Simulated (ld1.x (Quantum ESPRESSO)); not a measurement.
# Pseudopotential generation for C (Z = 6): ultrasoft, PBE, scalar-relativistic.

Input for ld1.x (Quantum ESPRESSO) 7.5:

```
&input
   title='C', zed=6., rel=1, dft='PBE', iswitch=3,
   config='[He] 2s2 2p2',
   nld=2, rlderiv=3.15, eminld=-3.0, emaxld=5.0, deld=0.02
 /
 &inputp
   pseudotype=3, tm=.true., lloc=-1, rcloc=2.85,
   nlcc=.true., new_core_ps=.true., rcore=0.70,
   which_augfun='PSQ', rmatch_augfun_nc=.true.,
   file_pseudopw='C.UPF', file_wfcaegen='ae.wfc', file_wfcncgen='nc.wfc', file_beta='beta', file_chi='chi', file_wfcusgen='us.wfc'
 /
4
2S  1  0   2.00   0.00  0.95  1.30  0.0
2S  1  0   0.00  -0.30  0.95  1.30  0.0
2P  2  1   2.00   0.00  2.75  2.90  0.0
2P  2  1   0.00   0.25  2.75  2.90  0.0
 &test
   configts(1)='2s2 2p2'
 /
```

Command:

```bash
ld1.x < C.in > C.out
```

Output (shortened: banner, matrices, multipoles, cross overlaps and the repeated all-electron block are left out):

```
Program LD1 v.7.5
     --------------------------- All-electron run ----------------------------

     C
     scalar relativistic calculation

     atomic number is  6.00
     dft =PBE   lsd =0 sic =0 latt =0  beta=0.20 tr2=1.0E-14
     Exchange-correlation= PBE
                           (   1   4   3   4   0   0   0)
     mesh =1073 r(mesh) = 100.30751 a.u. xmin = -7.00 dx = 0.01250
     1 Ry =  13.60569312 eV, c = 137.03599908

     n l     nl                  e(Ry)          e(Ha)          e(eV)
     1 0     1S 1( 2.00)       -20.0931       -10.0465      -273.3801
     2 0     2S 1( 2.00)        -1.0107        -0.5053       -13.7509
     2 1     2P 1( 2.00)        -0.3885        -0.1942        -5.2856

     final scf error:  7.5E-15 reached in  29 iterations

     Etot =     -75.529949 Ry,     -37.764975 Ha,   -1027.637314 eV

     Ekin =      75.328024 Ry,      37.664012 Ha,    1024.889976 eV
     Encl =    -176.093472 Ry,     -88.046736 Ha,   -2395.873743 eV
     Eh   =      35.391585 Ry,      17.695793 Ha,     481.527051 eV
     Exc  =     -10.156087 Ry,      -5.078043 Ha,    -138.180598 eV

     normalization and overlap integrals

     s(1S/1S) =  1.000000  <r> =   0.2706  <r2> =    0.0993  r(max) =   0.1730
     s(2S/2S) =  1.000000  <r> =   1.5715  <r2> =    2.9912  r(max) =   1.2162
     s(2P/2P) =  1.000000  <r> =   1.7999  <r2> =    4.2589  r(max) =   1.2011

     ------------------------ End of All-electron run ------------------------

     --------------------- Generating US pseudopotential ---------------------

      Generating local potential from pseudized AE potential:
      Matching radius rcloc =   2.8500

      Local pseudo, rcloc= 2.881 Estimated cut-off energy=     2.95 Ry

      Computing core charge for nlcc:

       r > 0.70 : true rho core
      Core charge pseudized with two Bessel functions
      Integrated core pseudo-charge :   0.62
      Wfc-us  2S rcutus= 1.295  Estimated cut-off energy=    26.89 Ry
      Wfc-us  2S rcutus= 1.295  Estimated cut-off energy=    28.29 Ry
      Wfc-us  2P rcutus= 2.881  Estimated cut-off energy=     9.75 Ry
      Wfc-us  2P rcutus= 2.881  Estimated cut-off energy=    18.75 Ry

     Q pseudized with Bessel functions
     Expected ecutrho=     330.1175 due to l1=  0   l2=  1

     ------------------- End of pseudopotential generation -------------------

     Computing logarithmic derivative in   3.16455
     Computing logarithmic derivative in   3.16455
     Computing the partial wave expansion
     R is outside the sphere for l=    0 j= 0.00
     R is outside the sphere for l=    0 j= 0.00
     R is outside the sphere for l=    1 j= 0.00
     R is outside the sphere for l=    1 j= 0.00

     ---------------------- Testing the pseudopotential ----------------------

     C
     scalar relativistic calculation

     atomic number is  6.00   valence charge is  4.00
     dft =PBE   lsd =0 sic =0 latt =0  beta=0.20 tr2=1.0E-14
     mesh =1073 r(mesh) = 100.30751 xmin = -7.00 dx = 0.01250

     n l     nl             e AE (Ry)        e PS (Ry)    De AE-PS (Ry)
     1 0     2S   1( 2.00)       -1.01067       -1.01067       -0.00000
     2 1     2P   1( 2.00)       -0.38849       -0.38849        0.00000

     eps = 4.0E-17  iter =  3

     Etot =     -75.529949 Ry,     -37.764975 Ha,   -1027.637314 eV
     Etotps =   -11.711779 Ry,      -5.855890 Ha,    -159.346876 eV

     Ekin =       3.277788 Ry,       1.638894 Ha,      44.596572 eV
     Encl =     -18.758527 Ry,      -9.379264 Ha,    -255.222768 eV
     Ehrt =       8.712267 Ry,       4.356133 Ha,     118.536430 eV
     Ecxc =      -3.938392 Ry,      -1.969196 Ha,     -53.584548 eV
     (Ecc =      -0.958640 Ry,      -0.479320 Ha,     -13.042957 eV)
     Epseu=      -1.004915 Ry,      -0.502457 Ha,     -13.672562 eV

     ---------------------- End of pseudopotential test ----------------------
```

Generation and configuration tests took about 0.96 s on one core of a shared server CPU.

Transferability test of the new file with ld1.x, input:

```
&input
   title='C', zed=6., rel=1, dft='PBE', iswitch=2,
   config='[He] 2s2 2p2'
 /
 &test
   file_pseudo='C.UPF', nconf=8,
   configts(1)='2s2 2p2',
   configts(2)='2s2 2p1',
   configts(3)='2s2 2p0',
   configts(4)='2s1 2p0',
   configts(5)='2s0 2p4',
   configts(6)='2s1 2p3',
   configts(7)='2s2 2p1.5',
   configts(8)='2s2 2p2.3'
 /
```

```bash
ld1.x < C.test.in > C.test.out
```

Pseudopotential blocks of its output, shortened (energy terms left out; the distinct warnings before each block abridged to one line each):

```
     ---------------------- Testing the pseudopotential ----------------------

     n l     nl             e AE (Ry)        e PS (Ry)    De AE-PS (Ry)
     1 0     2S   1( 2.00)       -1.01067       -1.01067       -0.00000
     2 1     2P   1( 2.00)       -0.38849       -0.38849        0.00000

     eps = 3.9E-17  iter =  3

     Etot =     -75.529950 Ry,     -37.764975 Ha,   -1027.637315 eV
     Etotps =   -11.711779 Ry,      -5.855890 Ha,    -159.346876 eV

     ---------------------- End of pseudopotential test ----------------------

          ---------------------- Testing the pseudopotential ----------------------

     n l     nl             e AE (Ry)        e PS (Ry)    De AE-PS (Ry)
     1 0     2S   1( 2.00)       -1.89321       -1.90418        0.01098  !
     2 1     2P   1( 1.00)       -1.24984       -1.25106        0.00122

     eps = 9.1E-15  iter =  7

     Etot =     -74.731642 Ry,     -37.365821 Ha,   -1016.775790 eV
     Etotps =   -10.910500 Ry,      -5.455250 Ha,    -148.444908 eV
     dEtot_ae =       0.798307 Ry
     dEtot_ps =       0.801280 Ry,   Delta E=      -0.002973 Ry

     ---------------------- End of pseudopotential test ----------------------

          Warning: n=2, l=1 expected 0 nodes, found 1
     ---------------------- Testing the pseudopotential ----------------------

     n l     nl             e AE (Ry)        e PS (Ry)    De AE-PS (Ry)
     1 0     2S   1( 2.00)       -2.96779       -2.94484       -0.02296  !
     2 1     2P   1( 0.00)       -2.33472       -2.25960       -0.07512  !

     eps = 6.9E-15  iter = 12

     Etot =     -72.956190 Ry,     -36.478095 Ha,    -992.619534 eV
     Etotps =    -9.161497 Ry,      -4.580748 Ha,    -124.648515 eV
     dEtot_ae =       2.573759 Ry
     dEtot_ps =       2.550283 Ry,   Delta E=       0.023477 Ry

     ---------------------- End of pseudopotential test ----------------------

          ---------------------- Testing the pseudopotential ----------------------

     n l     nl             e AE (Ry)        e PS (Ry)    De AE-PS (Ry)
     1 0     2S   1( 1.00)       -4.12371       -4.09509       -0.02862  !
     2 1     2P   1( 0.00)       -3.53554       -3.35247       -0.18306  !

     eps = 6.8E-15  iter = 10

     Etot =     -69.413985 Ry,     -34.706993 Ha,    -944.425378 eV
     Etotps =    -5.646800 Ry,      -2.823400 Ha,     -76.828626 eV
     dEtot_ae =       6.115964 Ry
     dEtot_ps =       6.064980 Ry,   Delta E=       0.050985 Ry

     ---------------------- End of pseudopotential test ----------------------

          ---------------------- Testing the pseudopotential ----------------------

     n l     nl             e AE (Ry)        e PS (Ry)    De AE-PS (Ry)
     1 0     2S   1( 0.00)       -1.07284       -1.07903        0.00620  !
     2 1     2P   1( 4.00)       -0.44775       -0.45336        0.00561  !

     eps = 5.7E-15  iter = 13

     Etot =     -74.282291 Ry,     -37.141146 Ha,   -1010.662061 eV
     Etotps =   -10.463556 Ry,      -5.231778 Ha,    -142.363931 eV
     dEtot_ae =       1.247658 Ry
     dEtot_ps =       1.248223 Ry,   Delta E=      -0.000565 Ry

     ---------------------- End of pseudopotential test ----------------------

          ---------------------- Testing the pseudopotential ----------------------

     n l     nl             e AE (Ry)        e PS (Ry)    De AE-PS (Ry)
     1 0     2S   1( 1.00)       -1.04376       -1.04672        0.00296
     2 1     2P   1( 3.00)       -0.41985       -0.42253        0.00268

     eps = 3.2E-15  iter = 10

     Etot =     -74.906837 Ry,     -37.453419 Ha,   -1019.159437 eV
     Etotps =   -11.088533 Ry,      -5.544266 Ha,    -150.867171 eV
     dEtot_ae =       0.623112 Ry
     dEtot_ps =       0.623247 Ry,   Delta E=      -0.000134 Ry

     ---------------------- End of pseudopotential test ----------------------

          ---------------------- Testing the pseudopotential ----------------------

     n l     nl             e AE (Ry)        e PS (Ry)    De AE-PS (Ry)
     1 0     2S   1( 2.00)       -1.42412       -1.43074        0.00662  !
     2 1     2P   1( 1.50)       -0.78795       -0.79204        0.00409

     eps = 3.0E-15  iter = 10

     Etot =     -75.238653 Ry,     -37.619327 Ha,   -1023.674027 eV
     Etotps =   -11.419402 Ry,      -5.709701 Ha,    -155.368883 eV
     dEtot_ae =       0.291296 Ry
     dEtot_ps =       0.292377 Ry,   Delta E=      -0.001081 Ry

     ---------------------- End of pseudopotential test ----------------------

          ---------------------- Testing the pseudopotential ----------------------

     n l     nl             e AE (Ry)        e PS (Ry)    De AE-PS (Ry)
     1 0     2S   1( 2.00)       -0.79555       -0.79341       -0.00214
     2 1     2P   1( 2.30)       -0.18408       -0.18246       -0.00162

     eps = 8.1E-15  iter = 12

     Etot =     -75.615089 Ry,     -37.807544 Ha,   -1028.795691 eV
     Etotps =   -11.796640 Ry,      -5.898320 Ha,    -160.501461 eV
     dEtot_ae =      -0.085139 Ry
     dEtot_ps =      -0.084860 Ry,   Delta E=      -0.000279 Ry

     ---------------------- End of pseudopotential test ----------------------
```
